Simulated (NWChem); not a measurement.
System: CH6AlClO; SMILES of its parts CO.[AlH2][Cl]

Input file for NWChem:

```
start job
memory heap 200 mb stack 900 mb global 1100 mb
geometry units angstroms noautoz
  Al     1.043866    -0.300742     0.056327
  H      1.384337    -0.058425     1.604862
  H      2.198260    -0.356187    -1.053217
  Cl    -0.730406    -1.488568    -0.276352
  C     -0.909621     2.020150     0.128665
  O      0.276536     1.467879    -0.482978
  H     -0.681904     2.446523     1.126945
  H     -1.610012     1.171531     0.234063
  H     -1.350531     2.787760    -0.536139
  H      0.926244     2.162636    -0.703564
end
basis spherical
  * library 6-31g*
end
dft
  xc hfexch
  iterations 150
  mulliken
end
task dft energy
```

Excerpt of the output:

```
             Northwest Computational Chemistry Package (NWChem) 7.3.0
             --------------------------------------------------------

 C1  symmetry detected

                             Geometry "geometry" -> ""
                             -------------------------

 Output coordinates in angstroms (scale by  1.889725989 to convert to a.u.)

  No.       Tag          Charge          X              Y              Z
 ---- ---------------- ---------- -------------- -------------- --------------
    1 Al                  13.0000     1.09885770    -0.27629178     0.13701496
    2 H                    1.0000     1.50021766     0.03902691     1.65756848
    3 H                    1.0000     2.19600025    -0.28819805    -1.03042841
    4 Cl                  17.0000    -0.60209336    -1.59352559    -0.06622786
    5 C                    6.0000    -1.00688731     1.90585092     0.24644563
    6 O                    8.0000     0.18234729     1.41691072    -0.41138215
    7 H                    1.0000    -0.75896577     2.37906856     1.21845998
    8 H                    1.0000    -1.63949257     1.01493537     0.41345034
    9 H                    1.0000    -1.53417532     2.61932077    -0.41576222
   10 H                    1.0000     0.76939827     2.14718335    -0.68622572

 Effective nuclear repulsion energy (a.u.)     211.7516518995

  xc_inp: hfexch multiplicative factor not found.

                                 NWChem DFT Module
                                 -----------------

 Summary of "ao basis" -> "ao basis" (spherical)
 ------------------------------------------------------------------------------
       Tag                 Description            Shells   Functions and Types
 ---------------- ------------------------------  ------  ---------------------
 Al                          6-31g*                  8       18   4s3p1d
 H                           6-31g*                  2        2   2s
 Cl                          6-31g*                  8       18   4s3p1d
 C                           6-31g*                  6       14   3s2p1d
 O                           6-31g*                  6       14   3s2p1d

            General Information
            -------------------
          SCF calculation type: DFT
          Wavefunction type:  closed shell.
          No. of atoms     :    10
          No. of electrons :    50
           Alpha electrons :    25
            Beta electrons :    25
          Charge           :     0
          Spin multiplicity:     1
          Use of symmetry is: off; symmetry adaption is: off
          Maximum number of iterations: 150
          AO basis - number of functions:    76
                     number of shells:    40
          Convergence on energy requested:  1.00D-06
          Convergence on density requested:  1.00D-05
          Convergence on gradient requested:  5.00D-04

              XC Information
              --------------
                     Hartree-Fock (Exact) Exchange  1.000

      Superposition of Atomic Density Guess
      -------------------------------------

 Sum of atomic energies:        -816.71323503

      Non-variational initial energy
      ------------------------------

 Total energy =    -817.962779
 1-e energy   =   -1549.580867
 2-e energy   =     519.866436
 HOMO         =      -0.344926
 LUMO         =       0.040529

     ---------------------------------------------
      Total Density - Mulliken Population Analysis
     ---------------------------------------------

    Atom       Charge   Shell Charges
 -----------   ------   -------------------------------------------------------
    1 Al  13    12.29   2.00  2.00  5.97  0.82  0.90  0.24  0.20  0.16
    2 H    1     1.18   0.48  0.70
    3 H    1     1.18   0.48  0.70
    4 Cl  17    17.55   2.00  2.00  5.98  1.38  3.78  0.56  1.83  0.01
    5 C    6     6.19   2.00  0.69  1.79  0.65  1.01  0.05
    6 O    8     8.79   2.00  0.90  3.00  0.90  1.97  0.02
    7 H    1     0.80   0.47  0.33
    8 H    1     0.80   0.47  0.32
    9 H    1     0.80   0.47  0.32
   10 H    1     0.44   0.35  0.09

   convergence    iter        energy       DeltaE   RMS-Dens  Diis-err
 ---------------- ----- ----------------- --------- --------- ---------
 d= 0,ls=0.0,diis     1   -817.6220993777 -1.03D+03  6.82D-03  3.12D-01
 d= 0,ls=0.0,diis     2   -817.6712707495 -4.92D-02  1.86D-03  3.42D-02
 d= 0,ls=0.0,diis     3   -817.6757005906 -4.43D-03  6.15D-04  3.75D-03
 d= 0,ls=0.0,diis     4   -817.6762288810 -5.28D-04  1.56D-04  2.58D-04
 d= 0,ls=0.0,diis     5   -817.6762612221 -3.23D-05  4.69D-05  8.84D-06
  Resetting Diis
 d= 0,ls=0.0,diis     6   -817.6762633989 -2.18D-06  1.45D-05  6.63D-07
 d= 0,ls=0.0,diis     7   -817.6762635782 -1.79D-07  2.89D-06  3.66D-08

         Total DFT energy =     -817.676263578220
      One electron energy =    -1552.545426159282
           Coulomb energy =      584.440957017729
    Exchange-Corr. energy =      -61.323446336142
 Nuclear repulsion energy =      211.751651899474

 Numeric. integr. density =        0.000000000000

                       DFT Final Molecular Orbital Analysis
                       ------------------------------------

 Vector   23  Occ=2.000000D+00  E=-4.429087D-01
              MO Center=  8.0D-02, -1.1D+00,  1.8D-01, r^2= 3.1D+00
   Bfn.  Coefficient  Atom+Function         Bfn.  Coefficient  Atom+Function
  ----- ------------  ---------------      ----- ------------  ---------------
    31      0.530741   4 Cl pz               35      0.300003   4 Cl pz
     9      0.222665   1 Al pz               27     -0.206746   4 Cl pz
    29     -0.196150   4 Cl px               20      0.162565   2 H  s
    19      0.141478   2 H  s                33     -0.107094   4 Cl px
    22     -0.098717   3 H  s                 5     -0.095141   1 Al pz

 Vector   24  Occ=2.000000D+00  E=-4.268528D-01
              MO Center= -4.3D-01, -1.4D+00, -6.3D-02, r^2= 1.9D+00
   Bfn.  Coefficient  Atom+Function         Bfn.  Coefficient  Atom+Function
  ----- ------------  ---------------      ----- ------------  ---------------
    30     -0.458379   4 Cl py               29      0.452541   4 Cl px
    34     -0.287310   4 Cl py               33      0.265951   4 Cl px
    31      0.189996   4 Cl pz               26      0.178890   4 Cl py
    25     -0.176901   4 Cl px               35      0.111491   4 Cl pz
    22     -0.082658   3 H  s                27     -0.074047   4 Cl pz

 Vector   25  Occ=2.000000D+00  E=-3.930945D-01
              MO Center=  9.7D-01, -5.8D-01,  2.2D-01, r^2= 3.9D+00
   Bfn.  Coefficient  Atom+Function         Bfn.  Coefficient  Atom+Function
  ----- ------------  ---------------      ----- ------------  ---------------
    31      0.397731   4 Cl pz               20     -0.290820   2 H  s
    22      0.276957   3 H  s                35      0.264873   4 Cl pz
     9     -0.248321   1 Al pz               19     -0.198744   2 H  s
    21      0.185919   3 H  s                27     -0.155034   4 Cl pz
     5      0.106749   1 Al pz               17      0.079344   1 Al d  1

 Vector   26  Occ=0.000000D+00  E= 1.071674D-01
              MO Center=  1.4D+00,  1.8D-01,  7.3D-02, r^2= 6.7D+00
   Bfn.  Coefficient  Atom+Function         Bfn.  Coefficient  Atom+Function
  ----- ------------  ---------------      ----- ------------  ---------------
    12      1.068916   1 Al py               60     -0.572745   6 O  s
    32      0.340373   4 Cl s                76      0.290799  10 H  s
    46     -0.218230   5 C  s                33      0.215255   4 Cl px
    13     -0.156700   1 Al pz               61     -0.140840   6 O  px
     6     -0.139140   1 Al s                 8      0.106923   1 Al py

 Vector   27  Occ=0.000000D+00  E= 1.449108D-01
              MO Center=  1.4D+00, -7.7D-02,  1.6D-01, r^2= 7.3D+00
   Bfn.  Coefficient  Atom+Function         Bfn.  Coefficient  Atom+Function
  ----- ------------  ---------------      ----- ------------  ---------------
    11      1.396324   1 Al px               32      0.785614   4 Cl s
    46      0.350242   5 C  s                22     -0.305689   3 H  s
    13      0.296689   1 Al pz               60      0.297650   6 O  s
    12      0.291038   1 Al py               34      0.285360   4 Cl py
    20     -0.273159   2 H  s                10     -0.261784   1 Al s

 Vector   28  Occ=0.000000D+00  E= 1.696750D-01
              MO Center=  1.2D+00,  3.1D-01, -7.6D-02, r^2= 7.8D+00
   Bfn.  Coefficient  Atom+Function         Bfn.  Coefficient  Atom+Function
  ----- ------------  ---------------      ----- ------------  ---------------
    10      1.264864   1 Al s                76      0.887406  10 H  s
    60     -0.645191   6 O  s                22     -0.548746   3 H  s
    46     -0.526679   5 C  s                20     -0.455961   2 H  s
    12     -0.431205   1 Al py               11      0.347575   1 Al px
    74      0.341127   9 H  s                32     -0.289939   4 Cl s

     ---------------------------------------------
      Total Density - Mulliken Population Analysis
     ---------------------------------------------

    Atom       Charge   Shell Charges
 -----------   ------   -------------------------------------------------------
    1 Al  13    12.26   2.00  2.00  5.98  0.70  1.10  0.13  0.13  0.22
    2 H    1     1.20   0.48  0.73
    3 H    1     1.21   0.48  0.73
    4 Cl  17    17.47   2.00  2.00  5.98  1.33  3.60  0.63  1.92  0.01
    5 C    6     6.19   2.00  0.66  1.95  0.63  0.88  0.07
    6 O    8     8.82   2.00  0.88  2.92  0.99  2.01  0.03
    7 H    1     0.80   0.52  0.28
    8 H    1     0.76   0.51  0.24
    9 H    1     0.80   0.52  0.28
   10 H    1     0.48   0.44  0.05

     -------------------------------------------
      Total Density - Lowdin Population Analysis
     -------------------------------------------

[...]
```

Level: Hartree-Fock/6-31G* (spherical d). Structure relaxed at the PBE-D3(BJ)/def2-SVP level.
